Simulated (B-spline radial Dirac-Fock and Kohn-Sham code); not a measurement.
## Subshell photoionisation cross sections of Cm against photon energy

System: atomic curium in the configuration [Rn] 5f7 6d1 7s2.

These are calculated numbers from a radial atomic solver; the model is a relativistic central-field model (Hartree-Slater potential of the initial state, Latter tail, multipole expansion of the photon field, Dirac-Fock thresholds). Values are in kb; a dash marks an energy below the computed threshold. Values for outer subshells far above threshold carry numerical ripple of a few per cent.

```csv
hν (eV),3s,3p1/2,3d5/2,4d3/2,5s
400,–,–,–,–,51.9
600,–,–,–,–,32.7
800,–,–,–,–,24.2
1000,–,–,–,209,18.7
1253.6,–,–,–,192,14.0
1486.9,–,–,–,165,10.9
2000,–,–,–,113,7.04
2984.4,–,–,–,56.3,3.87
4000,–,–,–,30.6,2.38
5414.7,–,–,110,15.1,1.43
6000,–,16.0,81.9,11.7,1.21
8047.8,7.47,11.3,34.0,5.44,0.731
9251.7,6.10,9.23,22.0,3.70,0.566
12000,4.05,5.98,9.56,1.74,0.347
15000,2.76,3.94,4.55,0.890,0.229
17479.3,2.11,2.91,2.71,0.554,0.171
22162.9,1.36,1.76,1.18,0.258,0.107
30000,0.749,0.890,0.399,0.0941,0.0575
40000,0.416,0.449,0.139,0.0350,0.0314
59318.2,0.178,0.167,0.0316,0.00869,0.0133
80000,0.0913,0.0766,0.0101,0.00295,0.00679
100000,0.0546,0.0423,0.00431,0.00131,0.00405
150000,0.0210,0.0141,0.000927,0.000303,0.00155
200000,0.0106,0.00649,0.000319,0.000109,0.000780
```

At 200000 eV the multipoles beyond E1 give 27.7 % of 3s, 46.9 % of 3p1/2, 73.6 % of 3d5/2, 71.7 % of 4d3/2, 28.0 % of 5s.
